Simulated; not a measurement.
The numbers below are computed, except where a source is named.
He II, 1 electrons, occupied as 2p1 (not the ground configuration).

Level of theory: scalar-relativistic Kohn-Sham, PBE, spin-polarised, spherical densities, finite nucleus; open shells are filled with parallel spins first; Gaussian nuclear charge, rms radius 1.6755 fm (a radial shooting solver on a logarithmic mesh with Libxc functionals).

Energy parts (eV):
| part | energy |
|---|---|
| total | -13.660 |
| kinetic | 13.516 |
| electron-nucleus | -27.118 |
| Hartree | 4.941 |
| exchange-correlation | -4.998 |

Orbitals (lengths in bohr, moments of r in powers of bohr):
orbital  occ.  eigenvalue (eV)  <r^2>  <r^4>
2p up       1         -10.1550  7.530  107.3

The highest occupied level is 2p up at -10.155 eV. The electron density at the nucleus is 2.062e-13 e/bohr^3 (large components only). Spin moment in Bohr magnetons: 1.

Time and hardware: the calculation behind this took 0.05 s (wall time) on one thread (processor not recorded).
